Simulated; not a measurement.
Geometry (Å), basis def2-SVP:
```xyz
1

Bi     0.00000     0.00000     0.00000
```

Output of a run of the program:

```
Functional definition: HF
integrals: 0.01 GiB planned
203 factors; integrals over basis functions are off by at most 2.4e-8 eV
mean field: 0.05 GiB planned
mean field evaluation 1: about -5811.9851 eV, gradient 3.4e0 eV
mean field evaluation 2: about -5811.9870 eV, gradient 3.4e0 eV
mean field evaluation 4: about -5812.1110 eV, gradient 2.3e-1 eV
mean field evaluation 8: about -5812.1117 eV, gradient 1.0e-6 eV
mean field evaluation 16: about -5811.9481 eV, gradient 3.2e0 eV
mean field evaluation 32: about -5812.1117 eV, gradient 4.8e-4 eV
mean field -5812.11166796 eV, -213.5911642067 hartree, gradient 2.2e-6 eV, S^2 3.756536; 2 other end points of the search recorded, 0 dependent functions left out
9 core orbitals not correlated
reference -5812.11166796 eV, -213.5911642067 hartree; 4, 1 occupied and 13, 16 virtual orbitals, 203 factors
second order -1.02011159 eV of doubles, -0.00000000 eV of singles
coupled cluster: 0.05 GiB planned
cycle   1  -1.23113521 eV  change   -2.1e-1 eV  update   3.6e-2
cycle   2  -1.30274628 eV  change   -7.2e-2 eV  update   1.1e-2
cycle   3  -1.30646544 eV  change   -3.7e-3 eV  update   1.7e-3
cycle   4  -1.30632073 eV  change    1.4e-4 eV  update   2.1e-4
cycle   5  -1.30622147 eV  change    9.9e-5 eV  update   4.0e-5
cycle   6  -1.30625544 eV  change   -3.4e-5 eV  update   1.1e-5
cycle   7  -1.30624787 eV  change    7.6e-6 eV  update   2.1e-6
cycle   8  -1.30624885 eV  change   -9.7e-7 eV  update   3.0e-7
cycle   9  -1.30624843 eV  change    4.1e-7 eV  update   6.5e-8
perturbative correction -0.00083688 eV, -0.0000307549 hartree
Total energy: -5813.41875328 eV, -213.6391987062 hartree
```

Write an input that produces this run.

Several could match; the one computed here: 
Input:
```yaml
crystal:
  periodic: [false, false, false]
  atoms:
    - {symbol: Bi, position_ang: [0.00000000, 0.00000000, 0.00000000]}
basis:
  gaussian:
    orbitals: def2-SVP
magnetization: {spin_polarized: true, initial_magnetization: 3}
correlation: {method: ccsdt_q, electrons: outside_noble_gas}
scf: {lower_state_search: full}
```
